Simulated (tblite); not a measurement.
Compound: C6H5FSi2.
SMILES: `C#CC1=C[Si@@](F)(C#C)[SiH2]1`

All values are computed: GFN2-xTB (tblite) harmonic vibrations without scaling, gas phase. Against measured fundamentals such values can be off by several per cent, at times by over 20. Modes of hydrogen on silicon can be 10 to 20 % off.

Harmonic wavenumbers (cm⁻¹): 47.8, 68.4, 105.2, 122.9, 151.3, 176.4, 250.4, 255.5, 276.5, 358.2, 377.0, 385.4, 405.5, 412.6, 524.7, 568.4, 593.8, 649.8, 651.2, 672.5, 678.5, 694.1, 754.8, 787.8, 813.4, 819.7, 1091.9, 1188.5, 1541.8, 2200.2, 2204.5, 2213.4, 2220.5, 3055.3, 3356.1, 3390.9.

A = 2194, B = 660.2, C = 630.1 MHz; mass 151.991 u (most abundant isotopes); point group C1, symmetry number 1.

What is the zero-point energy?

Half the sum of the wavenumbers: 17032 cm⁻¹ = 48.70 kcal/mol.

Entropy at 298.15 K, 1 bar (ideal gas, RRHO, classical rotation)?

Translation 40.99, rotation 30.24, vibration 34.84: S = 106.1 cal/(mol K).

And Cp and H(298.15 K) − H(0)?

Cp = 43.28 cal/(mol K), of which vibrations give 35.33 (their classical limit is 36 R = 71.5); H(298.15 K) − H(0) = 7.93 kcal/mol without the zero-point energy, 5.56 from vibrations.

How do the functions run with temperature in this model?

```csv
T (K),S (cal/(mol K)),Cp (cal/(mol K)),H − H(0) (kcal/mol),G − H(0) (kcal/mol),ln q(vib)
50,60.4,13.9,0.51,-2.51,0.54
100,72.2,20.9,1.38,-5.84,1.90
373.15,116.4,48.5,11.38,-32.04,10.47
500,131.5,54.6,17.95,-47.79,14.18
750,155.2,62.1,32.63,-83.76,20.66
1000,173.7,66.8,48.78,-124.96,26.19
```

q(vib) and H(0) count from the zero-point level.

Blend soft modes into free rotors: weight 1/[1 + (100 cm⁻¹/ν̃)⁴] for the oscillator and the rest for a rotor with moment μB/(μ + B), μ = h/(8π²ν), B = 10⁻⁴⁴ kg m². What vibrational entropy results?

32.41 cal/(mol K) in place of 34.84, which changes −T·S at 298.15 K by +0.72 kcal/mol.

Which modes carry the vibrational entropy at 298.15 K?

47.8 cm⁻¹: 4.91; 68.4 cm⁻¹: 4.20; 105.2 cm⁻¹: 3.36; 122.9 cm⁻¹: 3.05; 151.3 cm⁻¹: 2.66; 176.4 cm⁻¹: 2.37 cal/(mol K); the other 30 give 14.30 together.

Hindered rotation and anharmonicity are outside this model. The structure is chiral; the term R ln 2 for an equal mix with its mirror image is left out.

On an Arm Neoverse N1 with one thread, no GPU, shared host, this took 1.0 s wall. This covers the Hessian and the dipole derivatives.
